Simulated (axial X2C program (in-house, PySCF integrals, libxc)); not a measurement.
Values are calculated unless marked as measured or tabulated.
McF: input and output

Program: an in-house relativistic program for diatomic molecules.

Input:
```json
{"zs": [115, 9], "q": 0, "bas": ["dyall-cv3z", "dyall-av3z"], "levels": ["PBE0", "HF", "B97-3"], "cc": true, "r0": 2.26, "thr": -1.0, "nmax": 90, "npts": 10, "nst": 2, "ntry": 6}
```
```bash
python so2c.py task.json out
```

Keys: zs atomic numbers; q charge; bas basis sets; levels methods; cc coupled cluster on or off; r0 starting distance in Å; thr threshold in hartree for freezing inner shells (an s shell follows its p shell); nmax most natural virtual spinors; npts points on the curve; nst determinants followed; ntry starts of the search. HF also brings MP2.

Output of the HF step, without spin–orbit coupling, at R = 2.308 Å for the state M_S = 1, Λ = 0. It starts from PBE0 orbitals of this distance.

```
spin-free X2C-1e  HF
basis functions 236  fitting functions 1181  grid points 5080
iter        total energy     max residual
   1     -50652.219199852     3.92e+00
   2     -50652.278590136     1.63e-02
   3     -50652.279692662     5.58e-03
   4     -50652.280110663     2.47e-03
   5     -50652.280216798     5.24e-04
   6     -50652.280227222     2.91e-04
   7     -50652.280230476     1.32e-04
   8     -50652.280231624     8.60e-05
   9     -50652.280232086     5.22e-05
  10     -50652.280232307     2.76e-05
  11     -50652.280232367     1.20e-05
  12     -50652.280232382     4.51e-06
  13     -50652.280232383     1.36e-06
converged
one-electron -68380.42382983  Coulomb 18243.64909483  exact exchange -752.80983590  xc functional 0.00000000  nuclear repulsion 237.30433852
correlated 12  virtual 246  natural virtual 90  E(MP2) -0.338533939  MP2 remainder -0.014335358
iter   CCSD correlation   residual
   1     -0.313437685   1.37e-01
   2     -0.321856225   7.66e-02
   3     -0.324722507   1.92e-02
   4     -0.324900281   8.43e-03
   5     -0.324883585   3.04e-03
   6     -0.324908572   1.25e-03
   7     -0.324909378   4.15e-04
   8     -0.324901680   1.59e-04
   9     -0.324907149   6.79e-05
  10     -0.324905478   3.35e-05
  11     -0.324906085   1.36e-05
  12     -0.324905952   5.31e-06
  13     -0.324905892   1.93e-06
  14     -0.324905870   8.46e-07
  15     -0.324905869   3.64e-07
(T) -0.011376744  T1 0.0265  D1 0.0502  max T2 0.066
```
Energies are in hartree; totals compare only within one Hamiltonian and basis. T1 in the output is the amplitude norm over the root of the electron number; divide by √2 for the Lee–Taylor value.

Cost: a run of the calculation behind this (2 atoms in its input) took 10 s (wall time) on one thread of Intel Xeon at 2.3 GHz. The host was shared with other jobs, which can slow a run.
